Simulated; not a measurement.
Results of a calculation; reference values are marked as such.
Neutral livermorium, configuration [Rn] 5f14 6d10 7s1 7p5 (a chosen configuration; the ground configuration is not known). Level of theory: Dirac Kohn-Sham, BLYP, spin-unpolarised, spherical densities, finite nucleus; open shells fill j = l - 1/2 first; Fermi nuclear charge, rms radius 6.12 fm (estimated from 0.836 A^(1/3) + 0.57 fm) (a radial shooting solver on a logarithmic mesh with Libxc functionals).

Spin-orbit splittings of the eigenvalues, e(l+1/2) - e(l-1/2), with zeta = 2 splitting/(2l+1) and mean radii in bohr:

shell,occ.,splitting (eV),zeta (eV),<r> j=l-1/2,<r> j=l+1/2
2p,6,13320,8881,0.02864,0.04280
3p,6,3241,2161,0.09192,0.1172
3d,10,526.6,210.6,0.09963,0.1063
4p,6,934.5,623.0,0.2096,0.2552
4d,10,144.5,57.80,0.2462,0.2580
4f,14,43.01,12.29,0.2368,0.2423
5p,6,274.8,183.2,0.4270,0.5146
5d,10,37.82,15.13,0.5396,0.5646
5f,14,8.531,2.438,0.6347,0.6495
6p,6,62.79,41.86,0.8903,1.107
6d,10,5.628,2.251,1.355,1.447
7p,5,6.722,4.481,2.312,3.289

Cost: the calculation behind this needed 0.23 s of wall time on one thread (processor not recorded).
